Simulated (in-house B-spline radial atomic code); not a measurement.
Inner levels of astatine as electrons are removed. A shift is the extra binding of the orbital against the neutral atom ([Xe] 4f14 5d10 6s2 6p1/2(2) 6p3/2(3)). The density at the nucleus is averaged over the nuclear charge. Computed with a radial B-spline atomic code at the basis-set limit: Dirac-Hartree-Fock, jj configuration that fills j = l - 1/2 first, finite nuclei.

A number in brackets counts the electrons of a j subshell.

```json
{"ion": "At78+", "configuration": "[He] 2s2 2p1/2(2) 2p3/2(1)", "shift of 1s1/2 (eV)": "9010.59", "radius of 1s1/2 (bohr)": "0.015251", "Σ<r²> (bohr²)": "0.020413", "change of density at nucleus (bohr⁻³)": "-106222"}
{"ion": "At79+", "configuration": "[He] 2s2 2p1/2(2)", "shift of 1s1/2 (eV)": "9555.04", "radius of 1s1/2 (bohr)": "0.015243", "Σ<r²> (bohr²)": "0.016057", "change of density at nucleus (bohr⁻³)": "-101190"}
{"ion": "At80+", "configuration": "[He] 2s2 2p1/2(1)", "shift of 1s1/2 (eV)": "10219.6", "radius of 1s1/2 (bohr)": "0.01523", "Σ<r²> (bohr²)": "0.012786", "change of density at nucleus (bohr⁻³)": "-113112"}
{"ion": "At81+", "configuration": "[He] 2s2", "shift of 1s1/2 (eV)": "10891.3", "radius of 1s1/2 (bohr)": "0.015217", "Σ<r²> (bohr²)": "0.0096002", "change of density at nucleus (bohr⁻³)": "-125544"}
{"ion": "At82+", "configuration": "[He] 2s1", "shift of 1s1/2 (eV)": "11439.8", "radius of 1s1/2 (bohr)": "0.015216", "Σ<r²> (bohr²)": "0.0050866", "change of density at nucleus (bohr⁻³)": "-340908"}
{"ion": "At83+", "configuration": "1s2", "shift of 1s1/2 (eV)": "11992.1", "radius of 1s1/2 (bohr)": "0.015209", "Σ<r²> (bohr²)": "0.00064279", "change of density at nucleus (bohr⁻³)": "-559963"}
{"ion": "At84+", "configuration": "1s1", "shift of 1s1/2 (eV)": "13704.1", "radius of 1s1/2 (bohr)": "0.015126", "Σ<r²> (bohr²)": "0.00031776", "change of density at nucleus (bohr⁻³)": "-1.83294e+06"}
```

Run times: 8 timed runs behind this needed 0.09 to 1.5 s of wall time each (median 0.15 s), on one thread (processor not recorded).
